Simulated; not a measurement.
Reactions of `BCCBO`.

Computed with an electronic-structure code on PBE0-D4/def2-TZVP structures; ΔE is electronic, products minus reactants. CBS: MP2 limit from def2 TZ/QZ plus the TZ coupled-cluster correction, frozen cores. This one scheme is used for every species. DFT in def2-TZVPP. Triplets are unrestricted, without spin–orbit coupling. Each species was taken in one conformer, which may not be the lowest.

| reaction | B2PLYP (kJ/mol) | r2SCAN-D4 (kJ/mol) |
| --- | --- | --- |
| `BCCBO` → `[CH2]` (triplet) + `BCBO` | 395 | 379 |
| `BCCBO` → `CBCBO` | -83 | -90 |
| `BCCBO` → `CBBOC` | 61 | 59 |
| `BCCBO` + `C=C1O[SiH2]1` → `B/C=C1\O[SiH2]1` + `CCBO` | -49 | -50 |
| `BCCBO` + `CCl` → `OBCCCl` + `BC` | -25 | -27 |

Problem. Give the CCSD(T)/CBS values in the same order. (Estimate.)

Solution. The program gave: 406, -81, 67, -43, -25 kJ/mol.

Largest T1 diagnostic: 0.016, for `B/C=C1\O[SiH2]1`.

Wall times of runs on species here: CCSD(T)/def2-TZVPP single point (11 runs), 1 s to 7.2 min each. They ran on 2 to 4 threads of various AMD EPYC and Arm Neoverse processors (where recorded). Some shared hosts; development build.
